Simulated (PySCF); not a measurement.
Ligands exchanged one at a time, Sn SiH3-C2H5. All species are isolated molecules in the gas phase. One relaxed conformer stands for each flexible species; it need not be the lowest. Strings in code marks are SMILES.

Computed with M06-2X/def2-TZVP // PBE0-D3(BJ)/def2-SVP in PySCF. Delta-SCF ions had no search for a lower state. Excitations are Tamm–Dancoff values on a coarser integration grid. The basis has no diffuse functions, so Rydberg states are missing or too high.

```
species                                                                                                            HOMO (eV)  vertical ionisation energy (Delta-SCF) (eV)  HOMO–LUMO gap (eV)  S1 oscillator strength  S1 excitation (TDA) (eV)
-----------------------------------------------------------------------------------------------------------------  ---------  -------------------------------------------  ------------------  ----------------------  ------------------------
0 of 4 SiH3 replaced by C2H5 (`[SiH3][Sn]([SiH3])([SiH3])[SiH3]`)                                                      -8.41                                         9.11                8.68                   0.000                      6.04
1 of 4 SiH3 replaced by C2H5 (`C[CH2][Sn]([SiH3])([SiH3])[SiH3]` (C–C–Sn–Si torsion 58°))                              -8.24                                         8.97                8.43                   0.038                      5.90
2 of 4 SiH3 replaced by C2H5 (`C[CH2][Sn]([SiH3])([CH2]C)[SiH3]` (C–C–Sn–Si torsion 63°, Si–Sn–C–C torsion -56°))      -8.07                                         8.84                8.46                   0.001                      5.97
4 of 4 SiH3 replaced by C2H5                                                                                           -8.11                                         8.84                9.32                   0.092                      6.77
```
